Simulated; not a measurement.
All-electron atom: Fm LIII in [Kr] 4d10 4f2.

All-electron calculation, scalar-relativistic Kohn-Sham, r2SCAN, spin-polarised, spherical densities, finite nucleus; open shells are filled with parallel spins first (spin-orbit coupling, left out, can overturn this in heavy ions); meta-GGA in the generalised Kohn-Sham scheme; Fermi nuclear charge, rms radius 5.89 fm (estimated from 0.836 A^(1/3) + 0.57 fm). Program: a radial shooting solver on a logarithmic mesh with Libxc functionals.

Energy parts (hartree):
part                       energy
total                 -32823.2648
kinetic                40501.8921
electron-nucleus      -79883.8502
Hartree                 7001.8895
exchange-correlation    -443.1962

Orbitals (lengths in bohr, moments of r in powers of bohr; r(max) is where P^2 peaks; r(90%) holds 90 % of the orbital's charge):
\begin{tabular}{lrrrrrr}
orbital & occ. & eigenvalue (hartree) & r(90%) & <1/r> & <r^4> & r(max) \\ \hline
1s up & 1 & -5338.601 & 0.0225 & 143.7 & 1.240e-07 & 0.006917 \\
1s down & 1 & -5338.602 & 0.0225 & 143.7 & 1.240e-07 & 0.006917 \\
2s up & 1 & -1108.830 & 0.0790 & 33.97 & 0.00001623 & 0.04224 \\
2s down & 1 & -1108.827 & 0.0790 & 33.97 & 0.00001623 & 0.04224 \\
2p up & 3 & -909.6158 & 0.0789 & 26.92 & 0.00001625 & 0.03707 \\
2p down & 3 & -909.6111 & 0.0789 & 26.92 & 0.00001624 & 0.03707 \\
3s up & 1 & -356.0604 & 0.190 & 12.50 & 0.0005538 & 0.1200 \\
3s down & 1 & -355.8603 & 0.190 & 12.50 & 0.0005530 & 0.1200 \\
3p up & 3 & -301.3511 & 0.202 & 10.55 & 0.0006998 & 0.1248 \\
3p down & 3 & -301.1313 & 0.202 & 10.56 & 0.0006985 & 0.1247 \\
3d up & 5 & -260.3895 & 0.190 & 9.665 & 0.0005400 & 0.1025 \\
3d down & 5 & -260.2186 & 0.190 & 9.670 & 0.0005386 & 0.1024 \\
4s up & 1 & -154.7658 & 0.377 & 5.785 & 0.008853 & 0.2593 \\
4s down & 1 & -154.4991 & 0.378 & 5.777 & 0.008879 & 0.2594 \\
4p up & 3 & -135.5049 & 0.406 & 5.063 & 0.01180 & 0.2776 \\
4p down & 3 & -135.2674 & 0.406 & 5.056 & 0.01183 & 0.2777 \\
4d up & 5 & -119.2744 & 0.415 & 4.658 & 0.01266 & 0.2751 \\
4d down & 5 & -119.0283 & 0.416 & 4.651 & 0.01271 & 0.2752 \\
4f up & 2 & -104.8078 & 0.390 & 4.375 & 0.009569 & 0.2269 \\
4f down & 0 & -104.4942 & 0.391 & 4.371 & 0.009626 & 0.2271 \\
\end{tabular}

The highest occupied level is 4f up at -2852.0 eV. The spin density at the nucleus is -57.0 e/bohr^3 (1s 0.1, 2s -15.2, 3s -241.0, 4s 199.1). The electron density at the nucleus is 1.366e+07 e/bohr^3 (large components only). The density falls to 0.001 e/bohr^3 at r = 0.83 bohr. Spin moment in Bohr magnetons: 2.

Time and hardware: the run behind this took 0.19 s on one thread (processor not recorded).
